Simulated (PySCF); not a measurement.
BBr₂, charge +1, singlet, geometry from GFN2-xTB (a state made from the parent by changing its charge). Base run: B3LYP/def2-SVP (PySCF).

Input for PySCF:
```python
from pyscf import gto, scf, dft

mol = gto.M(
    atom='''
Br   -0.00000000   -0.00000000   -1.74081997
B     0.00000000    0.00000000    0.00000000
Br    0.00000000    0.00000000    1.74081997
''',
    basis='def2-svp',
    charge=1,
    verbose=4,
)

mf = dft.RKS(mol)
mf.xc = 'b3lyp'
mf.kernel()
```

The base run was repeated with changes; each row names its change, and settings that it needs were set with it.

| change | ΔE vs base (mEh) | SCF cycles | outcome |
|---|---|---|---|
| base | 0.000 | 8 | converged |
| conv_tol = 1e-11 | 0.000 | 9 | converged |
| diis = off; damp = 0.3 (with mf.diis_start_cycle = 200; with mf.max_cycle = 150) | - | 150 | not converged |
| conv_tol = 1e-12 | 0.000 | 17 | converged |
| diis_space = 2 | 0.000 | 19 | converged |
| damp = 0.5; diis_start_cycle = 5 | 0.000 | 10 | converged |
| level_shift = 0.3 (with mf.max_cycle = 100) | 0.000 | 13 | converged |
| init_guess = 1e | 0.000 | 12 | converged |
| diis_space = 12 | 0.000 | 8 | converged |
| diis_space = 20 | 0.000 | 8 | converged |
| diis_space = 4 | 0.000 | 9 | converged |
| level_shift = 0.5 (with mf.max_cycle = 100) | 0.000 | 15 | converged |
| DIIS = ADIIS | 0.000 | 16 | converged |
